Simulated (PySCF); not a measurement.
PySCF was given this input:
```python
from pyscf import gto, scf, mp

mol = gto.M(
    atom='''
Si    1.599887    0.347367    0.048489
C     0.098829   -0.730517   -0.378432
Si   -1.553069    0.009259    0.194946
H     2.874026   -0.305758   -0.245740
H     1.522582    1.684123   -0.530948
H     0.069946   -0.886209   -1.459556
H     0.225702   -1.717863    0.066588
H    -2.669198   -0.855250   -0.203237
H    -1.737174    1.327114   -0.417504
H    -1.534314    0.144190    1.652897
''',
    basis='def2-svp',
    charge=0,
    spin=1,
    verbose=4,
)

mf = scf.UHF(mol)
mf.kernel()

pt = mp.MP2(mf, frozen=11)
pt.kernel()
print('E(MP2) = %.10f' % pt.e_tot)
```

Task: What does this run give for the SCF-reference dipole moment, nuclear repulsion energy, SCF-reference Mulliken (on the basis functions themselves) charges in atom order, number of basis functions, SCF-reference <S^2>?

Result: 
The SCF-reference dipole moment is 0.75 D and the nuclear repulsion energy comes out as 141.4662 Eh. The SCF-reference Mulliken (on the basis functions themselves) charges in atom order is Si1 0.46, C2 -0.66, Si3 0.69, H4 -0.12, H5 -0.12, H6 0.10, H7 0.09, H8 -0.14, H9 -0.14, H10 -0.14 and the number of basis functions is 85. The SCF-reference <S^2> is 0.754.

These values belong to the state on which the SCF converged, which isn't shown to be the lowest.
